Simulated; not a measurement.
## Two structures, one formula

The two ends of one reaction step of C2H6F2Si, closed shell (PBE0-D4/def2-TZVP).

A:

Si1  (-1.376, 2.319, 0.535)
C2  (0.626, -0.125, -0.749)
C3  (0.191, -1.407, -0.064)
H4  (-0.225, 0.392, -1.207)
F5  (-0.050, 2.741, 1.331)
F6  (-1.851, 1.061, 1.410)
H7  (1.107, 0.562, -0.046)
H8  (1.341, -0.315, -1.553)
H9  (-0.281, -2.094, -0.770)
H10  (-0.526, -1.208, 0.735)
H11  (1.044, -1.925, 0.379)
(Å)

B:

```
11
angstrom
Si -0.6521 1.2772 0.0162
C 0.7072 0.0278 -0.0133
C 0.2022 -1.4146 -0.0542
H -1.5636 1.2206 -1.1471
F -0.0455 2.7464 0.0889
F -1.5388 1.0790 1.3238
H 1.3398 0.1937 0.8656
H 1.3368 0.2424 -0.8845
H -0.4267 -1.5967 -0.9297
H -0.3915 -1.6529 0.8309
H 1.0320 -2.1231 -0.0965
```

Program: an electronic-structure code. Basis: def2-TZVPP. Cores are frozen in the correlated methods. B3LYP uses VWN-RPA correlation.

(1) Which structure is lower at CCSD(T), and by how much? (Judge from chemistry; the value comes from the calculation.)

The T1 diagnostic stays at or below 0.013.

Answers

(1) By the calculation: B, by 1.425 eV (electronic energy, against the other). By their contacts, A is a complex of C₂H₆ (CC) + SiF₂ and B is C₂H₆F₂Si (CC[SiH](F)F).

All methods give the same order:

```json
{"method": "SPW92", "E(B) − E(A) (eV)": "-1.494"}
{"method": "PBE-D4", "E(B) − E(A) (eV)": "-1.296"}
{"method": "BLYP-D4", "E(B) − E(A) (eV)": "-1.136"}
{"method": "r2SCAN-D4", "E(B) − E(A) (eV)": "-1.576"}
{"method": "B97M-V", "E(B) − E(A) (eV)": "-1.400"}
{"method": "PBE0-D4", "E(B) − E(A) (eV)": "-1.493"}
{"method": "B3LYP-D4", "E(B) − E(A) (eV)": "-1.310"}
{"method": "r2SCAN0-D4", "E(B) − E(A) (eV)": "-1.654"}
{"method": "BHLYP-D4", "E(B) − E(A) (eV)": "-1.503"}
{"method": "CAM-B3LYP-D4", "E(B) − E(A) (eV)": "-1.396"}
{"method": "wB97X-V", "E(B) − E(A) (eV)": "-1.499"}
{"method": "wB97M-V", "E(B) − E(A) (eV)": "-1.316"}
{"method": "B2PLYP", "E(B) − E(A) (eV)": "-1.377"}
{"method": "PBE-QIDH", "E(B) − E(A) (eV)": "-1.636"}
{"method": "RPA on PBE", "E(B) − E(A) (eV)": "-1.303"}
{"method": "HF", "E(B) − E(A) (eV)": "-1.541"}
{"method": "MP2", "E(B) − E(A) (eV)": "-1.561"}
{"method": "CCSD", "E(B) − E(A) (eV)": "-1.440"}
{"method": "CCSD(T)", "E(B) − E(A) (eV)": "-1.425"}
```

For scale, one of the runs: CCSD(T)/def2-TZVPP, 250 basis functions, launched by `dft run in.yaml --threads 8 --pin off --events-out ev --progress --plain --max-ram 19148MiB`. Time: 52 s of wall clock on 8 CPU threads of an Intel Xeon Platinum 8259CL; the host was shared. Peak host memory: 5.6 GiB.
